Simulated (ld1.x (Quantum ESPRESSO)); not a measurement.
Logarithmic derivatives: actinium, ultrasoft

- Element: actinium
- Generator: ld1.x (Quantum ESPRESSO) 7.5
- Type: ultrasoft
- Functional: PBE
- Relativity: scalar-relativistic
- Frozen core: [Xe] 4f14 5d10
- Valence charge: 11
- Reference configuration: 5f0 6s2 6p6 6d1 7s0 7p0 (charge +2)
- Partial waves: 6s (bound): rcut 2.00, rcutus 2.35 bohr; 7s (bound, empty): rcut 2.00, rcutus 2.35 bohr; 6p (bound): rcut 2.45, rcutus 3.20 bohr; 7p (bound, empty): rcut 2.45, rcutus 3.20 bohr; 6d (bound): rcut 3.90, rcutus 4.25 bohr; 6d channel at 2.25 Ry: rcut 3.90, rcutus 4.25 bohr; 5f (bound, empty): rcut 1.10, rcutus 1.50 bohr; 5f channel at 2.6 Ry: rcut 1.10, rcutus 1.50 bohr
- Local potential: all-electron potential smoothed inside 1.75 bohr (lloc = -2)
- Core correction: none
- Augmentation charge: built from norm-conserving waves at rcut, not smoothed further

The phase is arctan(r·u′/u) with u = r·R(r), unwrapped; energies in Ry, scanned from -6 to 5 Ry. A pole is an energy at which the radial function vanishes at the test radius. The pseudo phase is shifted by a multiple of π to meet the all-electron one at the reference energy, and phase errors are pseudo minus all-electron; the curves can meet again beyond the range given. Levels narrower than the energy grid can be missing from the lists of poles.

```json
{"channel": "s", "radius (bohr)": "4.62", "reference energy (Ry)": "-1.02", "poles, all-electron": "-0.61, 2.32", "poles, pseudo": "-0.29, 3.10", "unbroken range about the reference energy with phases within 0.05 rad": "not even at the reference energy", "phase error 1 Ry above the reference energy (rad)": "+0.122"}
{"channel": "p", "radius (bohr)": "4.62", "reference energy (Ry)": "-0.71", "poles, all-electron": "-2.38, 0.13, 3.34", "poles, pseudo": "-2.38, -0.09, 1.23", "unbroken range about the reference energy with phases within 0.05 rad": "not even at the reference energy", "phase error 1 Ry above the reference energy (rad)": "-2.805"}
{"channel": "d", "radius (bohr)": "4.62", "reference energy (Ry)": "-0.98", "poles, all-electron": "-0.84, 1.39, 4.91", "poles, pseudo": "-0.84, 1.31, 4.66", "unbroken range about the reference energy with phases within 0.05 rad": "below -0.2", "phase error 1 Ry above the reference energy (rad)": "-0.281"}
{"channel": "f", "radius (bohr)": "4.62", "reference energy (Ry)": "-0.89", "poles, all-electron": "-0.87, 0.76, 3.40", "poles, pseudo": "-0.86, 0.76, 3.40", "unbroken range about the reference energy with phases within 0.05 rad": "the whole range", "phase error 1 Ry above the reference energy (rad)": "+0.000"}
```

A Bessel basis up to 400 Ry misses an occupied level by 0.55 Ry, so cutoffs and ghosts were not judged. Its overlap operator is not positive definite in a basis up to 400 Ry (lowest eigenvalue p -0.03), so the file is unfit for use: the generalised eigenproblem breaks down once the basis is large enough, and its test numbers describe a broken file.

Phases in the s channel:

| E (Ry) | all-electron | pseudo |
| --- | --- | --- |
| -6.00 | 1.473 | 1.473 |
| -5.48 | 1.467 | 1.467 |
| -4.96 | 1.460 | 1.460 |
| -4.44 | 1.451 | 1.451 |
| -3.92 | 1.431 | 1.431 |
| -3.40 | 1.427 | 1.427 |
| -2.88 | 1.405 | 1.405 |
| -2.36 | 1.370 | 1.369 |
| -1.84 | 1.292 | 1.328 |
| -1.32 | 0.862 | 1.054 |
| -0.80 | -1.458 | -1.193 |
| -0.28 | -1.681 | -1.574 |
| 0.24 | -1.889 | -1.700 |
| 0.76 | -3.511 | -1.896 |
| 1.28 | -4.511 | -3.487 |
| 1.80 | -4.648 | -4.491 |
| 2.32 | -4.712 | -4.629 |
| 2.84 | -4.763 | -4.690 |
| 3.36 | -4.828 | -4.733 |
| 3.88 | -4.992 | -4.776 |
| 4.40 | -6.842 | -4.843 |
| 4.92 | -7.663 | -5.055 |

Time and hardware: the run behind this took 3.1 s of wall time on one thread (processor not recorded).
